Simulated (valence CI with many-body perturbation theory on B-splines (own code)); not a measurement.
Level structure of Ra¹⁵⁺

Calculated by relativistic CI+MBPT: five valence electrons over a frozen Dirac-Fock core [Xe] 4f14, radial functions for each j: 7 s, 7 p, 8 d, 6 f, 4 g, 1 h, with the one-electron correlation potential Σ1 (screened to all orders), the two-electron term Σ2, the three-electron term Σ3, Breit, model QED; selected single and double excitations, second order for the rest, scaled by the run's own slope (own B-spline code, finite nucleus).

No measured levels were compared; by estimate terms of the open shell hold to 2 to 4 % of their energy, and close levels can change places. Among the levels kept, up to 830 cm⁻¹ of a level comes from second order outside the variational space, and about a tenth of that is noise between levels of different J, which matters for small intervals. Excitations out of the core, of the other parity, are not computed and may begin above about 64.8 eV (a cautious bound); beyond it only levels of the ground parity were kept, without lifetimes.

Levels 1 to 45 of 100, with energies above the lowest level, (5d3/2^4 5d5/2) J=5/2. "Leading %" is the weight of the configuration and term that name the level; weights of strongly mixed levels are sums over their largest components and can fall short. In the jj column 3d3/2^4 stands for four electrons in 3d with j = 3/2. Lifetimes count E1, E2, E3, M1 and M2 decay at the calculated energies, and are blank where another channel may lead or the interval is too uncertain; long ones can be off by a factor of two.

| No. | Configuration | Term | J | E (cm⁻¹) | Leading % | Second component | Lifetime | Leading jj |
| --- | --- | --- | --- | --- | --- | --- | --- | --- |
| 1 | 5d5 | 4P | 5/2 | 0 | 30 | 25 % 5d5 6S |  | 5d3/2^4 5d5/2 (83 %) |
| 2 | 5d5 | 6S | 5/2 | 36600 | 38 | 23 % 5d5 2F | 525 μs | 5d3/2^3 5d5/2^2 (75 %) |
| 3 | 5d5 | 4G | 7/2 | 55240 | 38 | 22 % 5d5 4D | 865 μs | 5d3/2^3 5d5/2^2 (97 %) |
| 4 | 5d5 | 4D | 3/2 | 57066 | 43 | 31 % 5d5 4P | 310 μs | 5d3/2^3 5d5/2^2 (96 %) |
| 5 | 5d5 | 4G | 11/2 | 59395 | 42 | 37 % 5d5 2H |  | 5d3/2^3 5d5/2^2 (96 %) |
| 6 | 5d5 | 4G | 9/2 | 64435 | 41 | 23 % 5d5 2G | 76.0 ms | 5d3/2^3 5d5/2^2 (91 %) |
| 7 | 5d5 | 4D | 5/2 | 67248 | 36 | 19 % 5d5 2D | 1.99 ms | 5d3/2^3 5d5/2^2 (82 %) |
| 8 | 5d5 | 4P | 1/2 | 70360 | 50 | 23 % 5d5 4D | 13.2 ms | 5d3/2^3 5d5/2^2 (82 %) |
| 9 | 5d5 | 2F | 7/2 | 76284 | 37 | 28 % 5d5 2G | 7.80 ms | 5d3/2^3 5d5/2^2 (93 %) |
| 10 | 5d5 | 2D | 5/2 | 92313 | 33 | 21 % 5d5 4G | 179 μs | 5d3/2^2 5d5/2^3 (74 %) |
| 11 | 5d5 | 2D | 3/2 | 94710 | 53 | 26 % 5d5 4F | 1.34 ms | 5d3/2^3 5d5/2^2 (73 %) |
| 12 | 5d5 | 4D | 7/2 | 102000 | 51 | 36 % 5d5 4G | 370 μs | 5d3/2^2 5d5/2^3 (96 %) |
| 13 | 5d5 | 2I | 11/2 | 104990 | 53 | 43 % 5d5 4G | 523 μs | 5d3/2^2 5d5/2^3 (96 %) |
| 14 | 5d5 | 4G | 9/2 | 107560 | 51 | 40 % 5d5 2G | 540 μs | 5d3/2^2 5d5/2^3 (91 %) |
| 15 | 5d5 | 4D | 1/2 | 110030 | 73 | 13 % 5d5 2S | 294 μs | 5d3/2^2 5d5/2^3 (94 %) |
| 16 | 5d5 | 2I | 13/2 | 114080 | 99 |  | 2.40 ms | 5d3/2^2 5d5/2^3 (99 %) |
| 17 | 5d5 | 4P | 3/2 | 114080 | 52 | 32 % 5d5 4F | 160 μs | 5d3/2^2 5d5/2^3 (94 %) |
| 18 | 5d5 | 2F | 5/2 | 116150 | 41 | 26 % 5d5 4D | 311 μs | 5d3/2^2 5d5/2^3 (92 %) |
| 19 | 5d5 | 2H | 9/2 | 125920 | 51 | 47 % 5d5 4F | 220 μs | 5d3/2^2 5d5/2^3 (99 %) |
| 20 | 5d5 | 2G | 7/2 | 128140 | 61 | 34 % 5d5 2F | 859 μs | 5d3/2^2 5d5/2^3 (98 %) |
| 21 | 5d5 | 4F | 5/2 | 129820 | 60 | 24 % 5d5 2D | 233 μs | 5d3/2^2 5d5/2^3 (95 %) |
| 22 | 5d5 | 2D | 3/2 | 133640 | 88 | 4 % 5d5 4D | 543 μs | 5d3/2^2 5d5/2^3 (74 %) |
| 23 | 5d5 | 2S | 1/2 | 139400 | 37 | 33 % 5d5 4P | 257 μs | 5d3/2^2 5d5/2^3 (70 %) |
| 24 | 5d5 | 2G | 7/2 | 140330 | 41 | 40 % 5d5 2F | 372 μs | 5d3/2^2 5d5/2^3 (90 %) |
| 25 | 5d5 | 2G | 9/2 | 151820 | 70 | 16 % 5d5 2H | 612 μs | 5d3/2^2 5d5/2^3 (90 %) |
| 26 | 5d5 | 4P | 5/2 | 156360 | 36 | 24 % 5d5 2F | 94.9 μs | 5d3/2 5d5/2^4 (87 %) |
| 27 | 5d5 | 4F | 7/2 | 169300 | 31 | 31 % 5d5 2F | 139 μs | 5d3/2 5d5/2^4 (97 %) |
| 28 | 5d5 | 2D | 3/2 | 172440 | 45 | 36 % 5d5 2P | 232 μs | 5d3/2^2 5d5/2^3 (62 %) |
| 29 | 5d5 | 2H | 11/2 | 174010 | 59 | 26 % 5d5 2I | 161 μs | 5d3/2 5d5/2^4 (98 %) |
| 30 | 5d5 | 2D | 5/2 | 175490 | 67 | 21 % 5d5 2F | 218 μs | 5d3/2^2 5d5/2^3 (68 %) |
| 31 | 5d5 | 2P | 3/2 | 175620 | 41 | 18 % 5d5 4F | 145 μs | 5d3/2 5d5/2^4 (56 %) |
| 32 | 5d5 | 2G | 9/2 | 184180 | 65 | 14 % 5d5 2H | 202 μs | 5d3/2 5d5/2^4 (88 %) |
| 33 | 5d5 | 2D | 5/2 | 190460 | 67 | 22 % 5d5 2F | 175 μs | 5d3/2 5d5/2^4 (68 %) |
| 34 | 5d5 | 2G | 7/2 | 194160 | 61 | 30 % 5d5 2F | 195 μs | 5d3/2 5d5/2^4 (92 %) |
| 35 | 5d5 | 2P | 1/2 | 207340 | 64 | 28 % 5d5 2S | 178 μs | 5d3/2 5d5/2^4 (81 %) |
| 36 | 5d5 | 2D | 3/2 | 229610 | 76 | 17 % 5d5 2P | 117 μs | 5d3/2 5d5/2^4 (90 %) |
| 37 | 5d5 | 2D | 5/2 | 239420 | 53 | 19 % 5d5 2F | 70.4 μs | 5d5/2^5 (83 %) |
| 38 | 5d4.6s | 4P | 1/2 | 578050 | 43 | 30 % 5d4.6s 6D |  | 5d3/2^4 6s (92 %) |
| 39 | 5d4.6s | 6D | 3/2 | 615860 | 62 | 28 % 5d4.6s 4P |  | 5d3/2^3 5d5/2 6s (92 %) |
| 40 | 5d4.6s | 4D | 1/2 | 627210 | 39 | 32 % 5d4.6s 2P |  | 5d3/2^3 5d5/2 6s (90 %) |
| 41 | 5d4.6s | 6D | 5/2 | 633090 | 59 | 12 % 5d4.6s 4D |  | 5d3/2^3 5d5/2 6s (73 %) |
| 42 | 5d4.6s | 4F | 9/2 | 638000 | 33 | 18 % 5d4.6s 6D |  | 5d3/2^3 5d5/2 6s (91 %) |
| 43 | 5d4.6s | 6D | 7/2 | 638460 | 29 | 24 % 5d4.6s 4F |  | 5d3/2^3 5d5/2 6s (84 %) |
| 44 | 5d4.6s | 4D | 3/2 | 645180 | 47 | 18 % 5d4.6s 4F |  | 5d3/2^3 5d5/2 6s (87 %) |
| 45 | 5d4.6s | 2G | 7/2 | 646010 | 24 | 22 % 5d4.6s 4H |  | 5d3/2^3 5d5/2 6s (88 %) |

Where two levels of one J and parity lie close, their mixing, g and order are uncertain.

The ionisation energy to 5d4 3P_0 of the next ion comes out as 324.73 eV (NIST: 324 ± 3 eV (theoretical)). All 100 levels together are meant to be complete up to 522680 cm⁻¹.

Time and hardware: the calculation behind this took 26 min on one thread of Intel Xeon at 2.3 GHz. The host was shared with other jobs, which can slow a run.
